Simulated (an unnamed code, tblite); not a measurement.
Cost and result up the ladder for ZrCl₄ (5 atoms). Charge 0, multiplicity 1. Geometry: r2SCAN-D4/def2-SVP.

Cartesian coordinates in Å:
```
Zr 0.000 0.000 0.000
Cl 2.223 0.236 -0.651
Cl -1.390 0.386 -1.828
Cl -0.484 1.537 1.681
Cl -0.350 -2.159 0.798
```

The unnamed code on 2 threads of Arm Neoverse N1 on a shared host; xTB runs through tblite on one thread. Times are rough, summed over both states, and most runs start from the orbitals of an earlier one. PBE0-D4/def2-TZVP serves as the yardstick here, not as an exact answer. The other state is a doublet.

In the def2 sets Zr takes a core potential; there is no spin–orbit coupling. The xTB rows come from tblite. HOMO above LUMO, or a gap near zero within one spin, warns that the state may not be the lowest or that an electron is smeared out.

Raw xTB energies of ions are shifted by several eV.

```
                          level  functions  wall time  vertical IE (eV)  difference from PBE0-D4/def2-TZVP (eV)                                     remarks
                       GFN2-xTB         45          –             14.72                                    3.18                                           –
                       GFN1-xTB         45          –             15.72                                    4.18                                           –
               PBE-D4/def2-TZVP        188       41 s             10.90                                   -0.64  gap within one spin near zero (+1 doublet)
PBE0-D4/def2-TZVP (with forces)        188       73 s             11.54                                    0.00                                           –
```

Wall-clock times with 5 atoms in the input: PBE-D4/def2-TZVP single point in the unnamed code (2 runs), 6 to 35 s each on 2 threads; PBE0-D4/def2-TZVP single point in the unnamed code (2 runs), 14 to 59 s each on 2 threads. They ran on Arm Neoverse N1. The machines were shared, so the times are rough. The unnamed code was a development build.
